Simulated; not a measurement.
Calculated with an electronic-structure code (gas phase, PBE0-D4/def2-TZVP geometries, no zero-point term in ΔE). CCSD(T)/CBS is the MP2 limit (def2-TZVPP, def2-QZVPP) plus CCSD(T) − MP2 in def2-TZVPP, frozen cores. Functionals use def2-TZVPP. def2 core potentials past Kr. For Br, Zr outer-core shells are correlated without core-valence functions, which leaves a few kJ/mol of doubt a bond. Scalar relativity is left out up to krypton. Each species was taken in one conformer, which may not be the lowest.

`C[N](C)[Zr]([Cl])([N](C)C)[N](C)C` + `[Br][Zn][Br]` → `C[N](C)[Zr]([Cl])([Br])[N](C)C` + `C[N](C)[Zn][Br]`  (redistribution)

| level | ΔE (kcal/mol) |
| --- | --- |
| PBE-D4 | 8.3 |
| revPBE-D4 | 9.4 |
| r2SCAN0-D4 | 9.3 |
| r2SCAN | 7.5 |

Question: What does CCSD(T)/CBS give? (An estimate is asked.)

Answer: Computed: +9.7 kcal/mol. The listed levels differ from it by -1.4, -0.3, -0.4, -2.2 kcal/mol.

Largest T1 diagnostic among the species: 0.015.

At CCSD(T), def2-SVP lies +3.0 kcal/mol from the extrapolated value and def2-TZVPP −1.4 kcal/mol. From r2SCAN to r2SCAN0 (25 % exact exchange), in def2-TZVPP and without D4, ΔE moves by +1.0 kcal/mol. Leaving LDA and LC-ωPBE aside and taking each functional with its dispersion term where it has one, the values, not all of them listed here, spread over 3.2 kcal/mol, from B2PLYP to BHLYP-D4.

Wall times of runs on species here (3 to 29 atoms): BHLYP-D4/def2-TZVPP single point (4 runs), 3.1 to 9.5 s each on 2 to 11 threads, plus one NVIDIA H100 GPU for 3 of the runs; PBE0-D4/def2-TZVP vibrational analysis (2 runs), 22 s to 6.3 min each on 2 threads, plus one NVIDIA H100 GPU for one of the runs. The processor was AMD EPYC 7R13 (where recorded). Some hosts and some GPUs were shared, and the program was a development build.
